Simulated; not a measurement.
Fm77+, configuration [Ar] 3d5.

Method: non-relativistic Kohn-Sham, TPSS, spin-polarised, spherical densities, point nucleus; open shells are filled with parallel spins first (spin-orbit coupling, left out, can overturn this in heavy ions); meta-GGA in the generalised Kohn-Sham scheme; relativity is left out, which matters for an element this heavy; computed with a radial shooting solver on a logarithmic mesh with Libxc functionals.

Energy parts (eV):
total: -670696.40
kinetic: 670663.32
electron-nucleus: -1408251.61
Hartree: 74155.50
exchange-correlation: -7263.61

Orbitals (lengths in bohr, moments of r in powers of bohr):
\begin{tabular}{lrrrrrr}
orbital & occ. & eigenvalue (eV) & <r^4> & <r^2> & <r> & <1/r> \\ \hline
1s up & 1 & -125614.1 & 2.337e-07 & 0.0003048 & 0.01511 & 99.46 \\
1s down & 1 & -125614.1 & 2.337e-07 & 0.0003048 & 0.01511 & 99.46 \\
2s up & 1 & -27024.06 & 0.00003503 & 0.004595 & 0.06268 & 23.81 \\
2s down & 1 & -26984.93 & 0.00003492 & 0.004587 & 0.06262 & 23.84 \\
2p up & 3 & -26437.67 & 0.00002156 & 0.003365 & 0.05281 & 23.82 \\
2p down & 3 & -26409.23 & 0.00002147 & 0.003357 & 0.05275 & 23.84 \\
3s up & 1 & -10783.17 & 0.0009144 & 0.02513 & 0.1488 & 9.927 \\
3s down & 1 & -10749.21 & 0.0009207 & 0.02522 & 0.1490 & 9.896 \\
3p up & 3 & -10529.96 & 0.0007688 & 0.02261 & 0.1401 & 9.883 \\
3p down & 3 & -10490.63 & 0.0007755 & 0.02271 & 0.1404 & 9.849 \\
3d up & 5 & -10103.34 & 0.0004556 & 0.01663 & 0.1202 & 9.789 \\
3d down & 0 & -10049.17 & 0.0004614 & 0.01672 & 0.1205 & 9.770 \\
\end{tabular}

The highest occupied level is 3d up at -10103.3 eV. The electron density at the nucleus is 7.208e+05 e/bohr^3. For comparison, the ionisation energy in NIST's Atomic Spectra Database is 10160 eV (theoretical). In exact Kohn-Sham theory the highest level is minus the ionisation energy, but local and semilocal functionals leave it too shallow, through self-interaction and a potential that decays too fast; potentials with the right tail come closer. The spin density at the nucleus is -30.60 e/bohr^3 (1s -1.46, 2s -96.34, 3s 67.20). Summed over all electrons, <r^2> = 0.2994 bohr^2, which gives a Langevin (diamagnetic) susceptibility term of -0.237 x 10^-6 cm^3/mol. Spin moment in Bohr magnetons: 5. The density falls to 0.001 e/bohr^3 at r = 0.46 bohr.

Cost: the calculation behind this took 0.09 s of wall time on one thread (processor not recorded).
